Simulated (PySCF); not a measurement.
Species: C4HBCl2.
Cartesian coordinates in Å at the PBE0-D3(BJ)/def2-SVP level; atoms count from 1:
```xyz
8
C4HBCl2 angstrom
C      2.9900   -0.0434   -0.1630
C      1.7912   -0.0269    0.0476
C      0.4466   -0.0128    0.2883
C     -0.7603    0.0029    0.5048
B     -2.2445    0.0262    0.7786
Cl    -3.1017    1.5480    0.8446
Cl    -3.1160   -1.4667    1.0339
H      4.0484   -0.0471   -0.3518
```

Computed, not measured: PBE0-D3(BJ)/def2-SVP geometry optimisation, gas phase in PySCF 2.14.0.

Take the most abundant isotopes and a rigid rotor. 

**Question.** What are A, B and C (cm⁻¹)?

**Answer.** Ia = 159.54, Ib = 662.47, Ic = 822.01 u·Å²; 505379 MHz·u·Å²/I gives 3168, 762.9 and 614.8 MHz, that is A = 0.10567, B = 0.02545, C = 0.02051 cm⁻¹.

**Question.** What kind of rotor is it?

**Answer.** An asymmetric top: κ = (2 × 762.9 − 3168 − 614.8)/(3168 − 614.8) = -0.88.

**Question.** Is it planar, by Δ = Ic − Ia − Ib?

**Answer.** Planar: Δ = Ic − Ia − Ib = 0.00 u·Å². For a rigid frame Δ = −2 Σ m c², so it vanishes when all atoms lie in the ab plane; here none is more than 0.01 Å from it.

**Question.** List the rotational levels J(Ka,Kc) to J = 5 (MHz).

**Answer.** Above 0(0,0):
J = 1: 1(0,1) 1378, 1(1,1) 3783, 1(1,0) 3931
J = 2: 2(0,2) 4126, 2(1,2) 6390, 2(1,1) 6834, 2(2,1) 14049, 2(2,0) 14056
J = 3: 3(0,3) 8233, 3(1,3) 10297, 3(1,2) 11185, 3(2,2) 18182, 3(2,1) 18215, 3(3,1) 30581, 3(3,0) 30581
J = 4: 4(0,4) 13678, 4(1,4) 15499, 4(1,3) 16978, 4(2,3) 23688, 4(2,2) 23786, 4(3,2) 36104, 4(3,1) 36106, 4(4,1) 53445, 4(4,0) 53446
J = 5: 5(0,5) 20438, 5(1,5) 21990, 5(1,4) 24205, 5(2,4) 30561, 5(2,3) 30788, 5(3,3) 43014, 5(3,2) 43019, 5(4,2) 60349, 5(4,1) 60349, 5(5,1) 82646, 5(5,0) 82646
The levels of one J sum to (2J + 1)J(J + 1)(A + B + C)/3.

**Question.** Which types of transition are allowed, and where do some lines up to J = 4 fall?

**Answer.** The dipole components are |μa| = 2.14 D, |μb| = 0.00 D, |μc| = 0.00 D; the symmetry axis of this C2v structure is a, so μb and μc vanish by symmetry and there are no b-type or c-type lines. Some of the stronger lines:

```json
{"type": "a", "branch": "Q", "J(Ka,Kc)": "2(1,1) ← 2(1,2)", "MHz": "444", "lower level (cm⁻¹)": "0.213"}
{"type": "a", "branch": "Q", "J(Ka,Kc)": "3(1,2) ← 3(1,3)", "MHz": "888", "lower level (cm⁻¹)": "0.343"}
{"type": "a", "branch": "R", "J(Ka,Kc)": "1(0,1) ← 0(0,0)", "MHz": "1378", "lower level (cm⁻¹)": "0.000"}
{"type": "a", "branch": "Q", "J(Ka,Kc)": "4(1,3) ← 4(1,4)", "MHz": "1479", "lower level (cm⁻¹)": "0.517"}
{"type": "a", "branch": "R", "J(Ka,Kc)": "2(1,2) ← 1(1,1)", "MHz": "2607", "lower level (cm⁻¹)": "0.126"}
{"type": "a", "branch": "R", "J(Ka,Kc)": "2(0,2) ← 1(0,1)", "MHz": "2749", "lower level (cm⁻¹)": "0.046"}
{"type": "a", "branch": "R", "J(Ka,Kc)": "2(1,1) ← 1(1,0)", "MHz": "2903", "lower level (cm⁻¹)": "0.131"}
{"type": "a", "branch": "R", "J(Ka,Kc)": "3(1,3) ← 2(1,2)", "MHz": "3907", "lower level (cm⁻¹)": "0.213"}
{"type": "a", "branch": "R", "J(Ka,Kc)": "3(0,3) ← 2(0,2)", "MHz": "4107", "lower level (cm⁻¹)": "0.138"}
{"type": "a", "branch": "R", "J(Ka,Kc)": "3(2,2) ← 2(2,1)", "MHz": "4133", "lower level (cm⁻¹)": "0.469"}
{"type": "a", "branch": "R", "J(Ka,Kc)": "3(2,1) ← 2(2,0)", "MHz": "4159", "lower level (cm⁻¹)": "0.469"}
{"type": "a", "branch": "R", "J(Ka,Kc)": "3(1,2) ← 2(1,1)", "MHz": "4351", "lower level (cm⁻¹)": "0.228"}
{"type": "a", "branch": "R", "J(Ka,Kc)": "4(1,4) ← 3(1,3)", "MHz": "5202", "lower level (cm⁻¹)": "0.343"}
{"type": "a", "branch": "R", "J(Ka,Kc)": "4(0,4) ← 3(0,3)", "MHz": "5445", "lower level (cm⁻¹)": "0.275"}
{"type": "a", "branch": "R", "J(Ka,Kc)": "4(2,3) ← 3(2,2)", "MHz": "5506", "lower level (cm⁻¹)": "0.606"}
{"type": "a", "branch": "R", "J(Ka,Kc)": "4(3,2) ← 3(3,1)", "MHz": "5523", "lower level (cm⁻¹)": "1.020"}
{"type": "a", "branch": "R", "J(Ka,Kc)": "4(3,1) ← 3(3,0)", "MHz": "5525", "lower level (cm⁻¹)": "1.020"}
{"type": "a", "branch": "R", "J(Ka,Kc)": "4(2,2) ← 3(2,1)", "MHz": "5571", "lower level (cm⁻¹)": "0.608"}
{"type": "a", "branch": "R", "J(Ka,Kc)": "4(1,3) ← 3(1,2)", "MHz": "5793", "lower level (cm⁻¹)": "0.373"}
```

**Question.** Estimate the classical rotational partition function at 25 K, 50 K and 298.15 K.

**Answer.** Point group C2v, symmetry number σ = 2; q = (√π/σ)·√((kT/h)³/(ABC)), k/h = 20836.6 MHz/K: 8640 at 25 K, 24400 at 50 K, 356000 at 298.15 K.

Not checked by PBE0-D3(BJ)/def2-SVP frequencies. Constants of a rigid frame at the computed geometry: no zero-point averaging, no centrifugal distortion. Quadrupole hyperfine structure (11B, 35Cl) is left out.

Cost: the PBE0-D3(BJ)/def2-SVP geometry optimisation behind this (8 atoms in its input) took 46 s on one thread of Arm Neoverse V1, with a peak memory of 0.42 GiB. The host was shared with other jobs, which can slow a run.
